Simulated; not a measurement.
Question: All-electron atom: Ra9+ in [Xe] 4f14 5d10 6s1 (the NIST ground configuration). All-electron calculation, non-relativistic Kohn-Sham, LDA (Slater exchange, Perdew-Wang correlation), spin-unpolarised, spherical densities, point nucleus; relativity is left out, which matters for an element this heavy. Program: a radial shooting solver on a logarithmic mesh with Libxc functionals. Some entries of the table are withheld. Estimate them.

orbital  occ.  eigenvalue (eV)  r(max) (bohr)
1s          2        -91617.72            (1)
2s          2        -15815.66        0.06186
2p          6        -15282.79        0.04788
3s          2        -3992.604         0.1678
3p          6        -3733.893         0.1573
3d         10        -3249.128         0.1228
4s          2        -1050.185         0.3683
4p          6        -933.0525            (2)
4d         10        -714.9918         0.3538
4f         14        -414.9197         0.3037
5s          2        -302.6061         0.7703
5p          6        -258.9655         0.7983
5d         10        -183.6426         0.8718
6s          1        -123.1298          1.585
6p          0        -108.3234          1.696
7s          0         -67.4212          2.868

Answer: 
(1) 1s r(max) (bohr): 0.01142
(2) 4p r(max) (bohr): 0.3654

Cost: the run behind this took 0.12 s on one thread (processor not recorded).
